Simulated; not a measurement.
Reactions of C$_{4}$H$_{3}$F$_{3}$O$_{2}$ (`O=CCC(=O)C(F)(F)F`).

Calculated with an electronic-structure code (gas phase, PBE0-D4/def2-TZVP geometries, no zero-point term in ΔE). CCSD(T)/CBS adds triple-zeta CCSD(T) − MP2 to the extrapolated MP2 energy (def2 sets, frozen cores). This one scheme is used for every species, atoms too. Functionals use def2-TZVPP. No spin–orbit coupling; open shells (•) take unrestricted orbitals. Spin–orbit coupling would lower the free atoms: a little for C, F, O. Each species was taken in one conformer, which may not be the lowest.

| reaction | CCSD/CBS(def2) (kcal/mol) | B2PLYP (kcal/mol) | MP2/CBS(def2) (kcal/mol) | CCSD(T)/CBS(def2) (kcal/mol) |
| --- | --- | --- | --- | --- |
| `O=CCC(=O)C(F)(F)F` + H₂O → `OC(F)(F)F` + `O=CCC=O` | -2.0 | -4.0 | -0.6 | -1.3 |
| `O=CCC(=O)C(F)(F)F` + H₂ → `O=CCC=O` + trifluoromethane | -14.5 | -15.3 | -12.8 | -13.1 |
| `O=CCC(=O)C(F)(F)F` + `OC(F)F` → `FC(F)OC(F)(F)F` + `O=CCC=O` | 6.3 | 5.8 | 7.6 | 6.7 |
| `O=CCC(=O)C(F)(F)F` + H₂O → `O=C(O)C(F)(F)F` + acetaldehyde | -8.4 | -12.3 | -8.0 | -8.3 |
| `O=CCC(=O)C(F)(F)F` → 4 C• + 3 F• + 3 H• + 2 O• | 1236.6 | 1255.5 | 1321.0 | 1266.4 |
| `O=CCC(=O)C(F)(F)F` + CH₃OH → `COC(=O)C(F)(F)F` + acetaldehyde | -13.7 | -16.6 | -14.1 | -14.0 |
| `O=CCC(=O)C(F)(F)F` + CH₄ → `CC(=O)CC=O` + trifluoromethane | -5.7 | -5.9 | -5.8 | -5.2 |
| `O=CCC(=O)C(F)(F)F` + `O=Cc1ccccc1` → `O=C(CC(=O)C(F)(F)F)c1ccccc1` + `C=O` | 1.7 | 2.9 | 1.0 | 1.2 |

Largest T1 diagnostic: 0.016, for `O=CCC=O`.

Wall times of runs on species here (2 to 22 atoms): PBE0-D4/def2-TZVPP single point (17 runs), 0.05 to 17 s each on 2 to 11 threads, plus one NVIDIA H100 GPU for 4 of the runs; PBE0-D4/def2-TZVP vibrational analysis (14 runs), 0.15 s to 5.7 min each on 2 to 4 threads, plus one NVIDIA H100 GPU for 2 of the runs. They ran on various AMD EPYC, Arm Neoverse and Intel Xeon processors (where recorded). Some hosts and some GPUs were shared with other jobs. The program was a development build.
